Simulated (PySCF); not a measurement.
Si(H)(Cl)(Me)(NH2) (CH6ClNSi), SMILES C[SiH](N)Cl. Heavy atoms are numbered as in [SiH:1]([CH3:2])([NH2:3])[Cl:4]. Hydrogens are named by the atom that carries them.

Coordinates come from a B3LYP-D3(BJ)/def2-SVP optimisation. One conformer was computed; it need not be the lowest.

The numbers are results of r2SCAN/def2-TZVP (PySCF), not measurements.

ESP charges are fitted to the potential on shells at 1.4 to 2.0 van der Waals radii. Atomic charges (e), one atom of each kind:

```csv
atom,ESP fit,Löwdin,IAO,meta-Löwdin,Mulliken
Si1 (SiH),0.64,-0.12,1.09,0.93,0.58
C2 (CH3),-0.59,-0.45,-0.76,-0.62,-0.47
N3 (NH2),-0.96,-0.26,-0.86,-0.73,-0.64
Cl4,-0.27,0.15,-0.38,-0.36,-0.31
H on Si1,-0.08,-0.04,-0.15,-0.12,-0.04
H on C2,0.18,0.13,0.17,0.14,0.13
H on N3,0.38,0.16,0.27,0.24,0.24
```

Computed Mayer and Wiberg (Löwdin basis) orders of the bonds:
```csv
bond,Mayer,Wiberg
Si1–C2,1.01,1.23
Si1–N3,1.18,1.56
Si1–Cl4,1.08,1.71
```
